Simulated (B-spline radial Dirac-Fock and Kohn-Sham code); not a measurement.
## Fr²²⁺: eigenvalues, ΔSCF and the reference

System: Fr²²⁺, configuration [Kr] 4d10 4f14 5s2 5p3.

The density-functional columns are spherical, spin-unpolarised Dirac-Kohn-Sham results without Breit or QED terms: −ε is minus the orbital energy of the initial state and ΔSCF the difference of two total energies. The reference in the last column comes from multi-electron Dirac-Fock with separately optimised hole states, Breit and Lamb-shift corrections added in first order. All numbers are from a radial finite-basis atomic code, in eV; a selection of levels is shown. For the 1s level of heavy atoms much of the gap between ΔSCF and the reference is the Breit and QED part, -605.6 eV here; for other levels the error of the functional can be larger.

| level | LDA −ε | LDA ΔSCF | Dirac-Fock |
| --- | --- | --- | --- |
| 1s | 101566.1 | 102282.5 | 101684.6 |
| 2s | 19001.9 | 19147.6 | 19193.4 |
| 2p1/2 | 18328.3 | 18514.9 | 18454.7 |
| 2p3/2 | 15421.2 | 15573.1 | 15578.4 |
| 3s | 5076.7 | 5128.2 | 5193.8 |
| 3p1/2 | 4767.6 | 4822.6 | 4861.8 |
| 3p3/2 | 4106.8 | 4156.1 | 4201.9 |
| 3d3/2 | 3601.4 | 3658.9 | 3672.7 |
| 3d5/2 | 3463.4 | 3518.8 | 3537.0 |
| 4s | 1610.2 | 1638.2 | 1679.7 |
| 4p3/2 | 1303.1 | 1329.4 | 1361.5 |
| 4d3/2 | 1079.1 | 1105.4 | 1123.1 |
| 4d5/2 | 1047.1 | 1073.0 | 1091.1 |
| 4f5/2 | 753.4 | 779.8 | 778.8 |
| 4f7/2 | 745.4 | 771.5 | 771.2 |
| 5s | 689.5 | 705.6 | 702.3 |
| 5p | 602.8 | 617.8 | 614.0 |

Values without a named source are computed, but for edge energies of neutral atoms, which are taken from tables.
